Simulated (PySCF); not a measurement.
Highest harmonic wavenumber (cm⁻¹) of eight compounds of closed-shell metals: PBE-D3(BJ) beside PBE0-D3(BJ), computed with PySCF for isolated molecules in the bases named; differences from unrounded values. The eight are the first of their class met in an unordered collection, after screening for sound electronic states; none was chosen by its value. Each level has its own optimised geometry.

```json
[
 {"molecule": "Ga(F)(Me)(OH) (CH4FGaO), SMILES [Ga]([F])([OH])[CH3]", "basis": "def2-SVP", "PBE0-D3(BJ)": "3908", "PBE-D3(BJ)": "…", "difference": "…"},
 {"molecule": "BrClGaHO, SMILES [Br][Ga]([Cl])[OH]", "basis": "def2-SVP", "PBE0-D3(BJ)": "3898", "PBE-D3(BJ)": "3714", "difference": "-184"},
 {"molecule": "CH₄ClGaO, SMILES C[O][GaH][Cl]", "basis": "def2-SVP", "PBE0-D3(BJ)": "3103", "PBE-D3(BJ)": "…", "difference": "…"},
 {"molecule": "Al(AsH2)(Me)2 (C₂H₈AlAs), SMILES [CH3][Al]([CH3])[AsH2]", "basis": "def2-SVP", "PBE0-D3(BJ)": "3158", "PBE-D3(BJ)": "…", "difference": "…"},
 {"molecule": "Al(H)2(OH)(MeCN) (C2H6AlNO), SMILES CC#N.[OH][AlH2] (of its parts, which are bonded in the computed structure), neutral, multiplicity 1", "basis": "def2-SVP", "PBE0-D3(BJ)": "3981", "PBE-D3(BJ)": "3806", "difference": "-175"},
 {"molecule": "Zn(Cl)(SMe) (CH3ClSZn), SMILES C[S][Zn][Cl]", "basis": "def2-SVP", "PBE0-D3(BJ)": "3181", "PBE-D3(BJ)": "3088", "difference": "-93"},
 {"molecule": "C2H8AlN, SMILES C[N](C)[AlH2]", "basis": "def2-SVP", "PBE0-D3(BJ)": "3132", "PBE-D3(BJ)": "3044", "difference": "-88"},
 {"molecule": "Zn(SMe)(SeH) (CH4SSeZn), SMILES C[S][Zn][SeH]", "basis": "def2-SVP", "PBE0-D3(BJ)": "3178", "PBE-D3(BJ)": "3086", "difference": "-93"}
]
```

**Question.** What belongs in the gaps? (The exact figures need the calculation; the answer reports its results.)

**Answer.** 
- Ga(F)(Me)(OH) (CH4FGaO), SMILES [Ga]([F])([OH])[CH3], PBE-D3(BJ): 3726
- Ga(F)(Me)(OH) (CH4FGaO), SMILES [Ga]([F])([OH])[CH3], difference: -182
- CH₄ClGaO, SMILES C[O][GaH][Cl], PBE-D3(BJ): 3003
- CH₄ClGaO, SMILES C[O][GaH][Cl], difference: -100
- Al(AsH2)(Me)2 (C₂H₈AlAs), SMILES [CH3][Al]([CH3])[AsH2], PBE-D3(BJ): 3073
- Al(AsH2)(Me)2 (C₂H₈AlAs), SMILES [CH3][Al]([CH3])[AsH2], difference: -85

PBE-D3(BJ) lies below PBE0-D3(BJ) in 8 and above it in 0 of the eight; the mean signed difference is -125 and the largest -184 cm⁻¹.
